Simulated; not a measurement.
Computed order of ionisation of flerovium. At each step one electron was removed from each of the four highest sub-shells of the ion before, moves of one valence electron (up to charge 6) and the configuration listed by NIST were tried, and the lowest configuration was kept. Calculated with a radial shooting solver on a logarithmic mesh with Libxc functionals: scalar-relativistic Kohn-Sham, PBEsol, spin-polarised, spherical densities, finite nucleus; Fermi nuclear charge, rms radius of each element as measured or else 0.836 A^(1/3) + 0.57 fm. Open shells are filled with parallel spins first.

| species | lowest configuration found | margin to the next tried (eV) | IE (eV) |
|---|---|---|---|
| Fl | [Rn] 5f14 6d10 7s2 7p2 | 11.200 | 6.535 |
| Fl+ | [Rn] 5f14 6d10 7s2 7p1 | 12.423 | 12.766 |
| Fl2+ | [Rn] 5f14 6d10 7s2 | 14.018 | 35.459 |
| Fl3+ | [Rn] 5f14 6d10 7s1 | 3.661 | 46.426 |
| Fl4+ | [Rn] 5f14 6d10 | 4.062 | 62.896 |
| Fl5+ | [Rn] 5f14 6d9 | 5.243 | 77.039 |
| Fl6+ | [Rn] 5f14 6d8 | 6.418 | 91.677 |
| Fl7+ | [Rn] 5f14 6d7 | 65.387 | 106.73 |
| Fl8+ | [Rn] 5f14 6d6 | 66.801 | 122.13 |
| Fl9+ | [Rn] 5f14 6d5 | 68.288 | 142.95 |
| Fl10+ | [Rn] 5f14 6d4 | 64.692 | 159.71 |
| Fl11+ | [Rn] 5f14 6d3 | 66.684 | 176.78 |
| Fl12+ | [Rn] 5f14 6d2 | 68.804 | 194.12 |
| Fl13+ | [Rn] 5f14 6d1 | 71.080 | 211.67 |

Open shells are spherical and high-spin; term and fine-structure splittings are not resolved. Spin-orbit splitting is averaged out at the scalar-relativistic level.

Run times: 15 timed runs behind this took 0.44 to 5.4 s of wall time each (median 0.47 s), on one thread (processor not recorded).
